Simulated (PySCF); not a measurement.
Cartesian coordinates in Å; atom numbers follow the order of the lines, from 1:
```xyz
21

C    -3.4904    0.6822   -0.6072
C    -2.1393    0.5407    0.0515
F    -2.3319    0.0785    1.3507
C    -1.1938   -0.4162   -0.6510
Si    0.3262   -0.8162    0.3581
O     1.4477   -1.5514   -0.6383
Si    3.0641   -1.2767   -0.8992
O     3.4684    0.1211   -0.0929
Si    2.5774    1.1854    0.8238
O     1.0215    0.6077    0.8837
H    -4.1300    1.3693   -0.0347
H    -3.3823    1.0760   -1.6286
H    -3.9911   -0.2965   -0.6627
H    -1.6544    1.5288    0.1420
H    -1.7147   -1.3598   -0.8915
H    -0.8575    0.0147   -1.6089
H     0.0677   -1.7074    1.5147
H     3.8664   -2.4048   -0.3576
H     3.3024   -1.1004   -2.3555
H     3.1489    1.2519    2.1939
H     2.5762    2.5231    0.1761
```

Geometry: PBE0-D3(BJ)/def2-SVP; GIAO absolute shieldings from PySCF 2.14.0 with density-fitted response routines, gas phase, non-relativistic, averaged over equivalent atoms.

At PBE0/pcSseg-1 (246 basis functions, 48 s wall time on 1 thread of an Arm Neoverse V2, shared host):
```
      atoms  σ (ppm)
         C2     96.8
         C4    154.5
         C1    158.3
         F3    366.2
        Si5    370.1
        Si9    385.0
        Si7    385.6
         O6    242.0
        O10    244.2
         O8    250.8
        H17    25.93
        H20    26.00
        H18    26.03
        H21    26.05
        H19    26.09
        H14    26.37
H11/H12/H13    29.90
        H15    30.18
        H16    30.42
```

**Question.** What do these become at KT2/pcSseg-1?

**Answer.** 
```json
{"atoms": "C2", "σ at KT2/pcSseg-1": "94.2", "change": "-2.6"}
{"atoms": "C4", "σ at KT2/pcSseg-1": "151.4", "change": "-3.1"}
{"atoms": "C1", "σ at KT2/pcSseg-1": "156.9", "change": "-1.4"}
{"atoms": "F3", "σ at KT2/pcSseg-1": "344.9", "change": "-21.3"}
{"atoms": "Si5", "σ at KT2/pcSseg-1": "378.6", "change": "+8.5"}
{"atoms": "Si9", "σ at KT2/pcSseg-1": "391.8", "change": "+6.8"}
{"atoms": "Si7", "σ at KT2/pcSseg-1": "392.6", "change": "+7.0"}
{"atoms": "O6", "σ at KT2/pcSseg-1": "227.7", "change": "-14.3"}
{"atoms": "O10", "σ at KT2/pcSseg-1": "229.3", "change": "-14.9"}
{"atoms": "O8", "σ at KT2/pcSseg-1": "236.8", "change": "-14.0"}
{"atoms": "H17", "σ at KT2/pcSseg-1": "25.54", "change": "-0.39"}
{"atoms": "H20", "σ at KT2/pcSseg-1": "25.67", "change": "-0.33"}
{"atoms": "H18", "σ at KT2/pcSseg-1": "25.70", "change": "-0.33"}
{"atoms": "H21", "σ at KT2/pcSseg-1": "25.72", "change": "-0.33"}
{"atoms": "H19", "σ at KT2/pcSseg-1": "25.76", "change": "-0.33"}
{"atoms": "H14", "σ at KT2/pcSseg-1": "26.10", "change": "-0.27"}
{"atoms": "H11/H12/H13", "σ at KT2/pcSseg-1": "29.83", "change": "-0.07"}
{"atoms": "H15", "σ at KT2/pcSseg-1": "30.05", "change": "-0.13"}
{"atoms": "H16", "σ at KT2/pcSseg-1": "30.19", "change": "-0.23"}
```

The largest change is at F3 (fluorine on an sp3 carbon). Cost: 246 basis functions, 59 s wall time on 1 thread of an Arm Neoverse V2, shared host. The order of the carbon signals is the same at both levels.
